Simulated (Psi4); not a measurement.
Here is a job for Psi4 on the chloroethyl radical C[CH]Cl, with one C–H bond of the methyl group stretched to twice its length.
```
memory 2 GB

molecule mol {
0 2
C     0.046773    0.704712   -0.204543
C     1.515152    0.668228   -0.062843
Cl   -0.860444   -0.685773    0.147169
H    -0.450456    1.441492   -0.808442
H     1.902369    1.683393    0.001158
H     1.804676    0.114343    0.829105
H     2.483657   -0.305698   -1.775918
}

set {
  basis cc-pvdz
  reference uks
}

energy('pbe0')
print_variables()
```

### Question
Estimate the number of basis functions that PBE0/cc-pVDZ (Psi4) returns for this input.

### Answer
66

### Question
Estimate the dipole moment that PBE0/cc-pVDZ returns for this input.

### Answer
1.21 D

### Question
What total energy does PBE0/cc-pVDZ give?

### Answer
-538.4142 Eh

### Question
Estimate the nuclear repulsion energy that PBE0/cc-pVDZ returns for this input.

### Answer
93.0307 Eh

The energy and dipole moment belong to the stretched geometry, not to the relaxed radical, and to the state on which the SCF converged, which isn't shown to be the lowest. That state is spin-contaminated (⟨S²⟩ = 0.86), above the value of a pure doublet.
